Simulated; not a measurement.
`BC(=C)[NH][GeH3]` + `FBOCF` → `FB[O][GeH3]` + `BC(=C)NCF`  (redistribution)

Calculated with an electronic-structure code (gas phase, PBE0-D4/def2-TZVP geometries, no zero-point term in ΔE). CBS: MP2 limit from def2 TZ/QZ plus the TZ coupled-cluster correction, frozen cores. DFT in def2-TZVPP. For Ge outer-core shells are correlated without core-valence functions, which leaves a few kJ/mol of doubt a bond. Scalar relativity is left out up to krypton. Each species was taken in one conformer, which may not be the lowest.

| level | ΔE (eV) |
| --- | --- |
| ωB97X-V | -0.60 |
| HF/def2-TZVPP | -0.59 |
| HF/CBS(def2) | -0.60 |
| MP2/CBS(def2) | -0.60 |

Problem. What does CCSD(T)/CBS give? (An estimate is asked.)

Solution. The calculation gave: -0.57 eV. The listed levels differ from it by -0.03, -0.02, -0.03, -0.03 eV.

Largest T1 diagnostic among the species: 0.013.

CCSD(T)/CBS has its own doubt, a few kJ/mol and more with outer-core shells, so smaller differences from it don't rank the levels.

Wall-clock times of runs on species here: PBE0-D4/def2-TZVP vibrational analysis (3 runs), 98 s to 3.8 min each. They ran on 2 to 4 threads of various Arm Neoverse processors. Shared hosts; development build.
